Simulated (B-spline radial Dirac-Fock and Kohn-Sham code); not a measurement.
# X-ray form factors of radium in several charge states

Method: Dirac-Fock orbitals of the configuration average with a finite nucleus. Computed with a radial B-spline solver.

Configurations: Ra⁷³⁺ [Ne] 3s2 3p3; Ra⁷⁵⁺ [Ne] 3s2 3p1; Ra⁷⁶⁺ [Ne] 3s2; Ra⁷⁷⁺ [Ne] 3s1. The first column is f₀ of Ra⁷³⁺, the others are differences from it.

| s (Å⁻¹) | Ra⁷³⁺ | Δ Ra⁷⁵⁺ | Δ Ra⁷⁶⁺ | Δ Ra⁷⁷⁺ |
| --- | --- | --- | --- | --- |
| 0 | 15.000 | -2.000 | -3.000 | -4.000 |
| 0.05 | 14.997 | -1.999 | -2.999 | -3.998 |
| 0.1 | 14.989 | -1.996 | -2.994 | -3.993 |
| 0.15 | 14.974 | -1.992 | -2.987 | -3.983 |
| 0.2 | 14.954 | -1.985 | -2.978 | -3.971 |
| 0.25 | 14.929 | -1.977 | -2.965 | -3.954 |
| 0.3 | 14.897 | -1.966 | -2.950 | -3.934 |
| 0.35 | 14.861 | -1.954 | -2.932 | -3.910 |
| 0.4 | 14.819 | -1.941 | -2.912 | -3.883 |
| 0.45 | 14.771 | -1.925 | -2.889 | -3.853 |
| 0.5 | 14.718 | -1.908 | -2.863 | -3.819 |
| 0.6 | 14.597 | -1.869 | -2.805 | -3.742 |
| 0.7 | 14.457 | -1.824 | -2.737 | -3.652 |
| 0.8 | 14.298 | -1.772 | -2.661 | -3.552 |
| 0.9 | 14.121 | -1.716 | -2.577 | -3.440 |
| 1 | 13.929 | -1.655 | -2.486 | -3.320 |
| 1.1 | 13.722 | -1.590 | -2.389 | -3.191 |
| 1.2 | 13.503 | -1.521 | -2.287 | -3.055 |
| 1.4 | 13.030 | -1.376 | -2.070 | -2.766 |
| 1.6 | 12.525 | -1.223 | -1.842 | -2.464 |
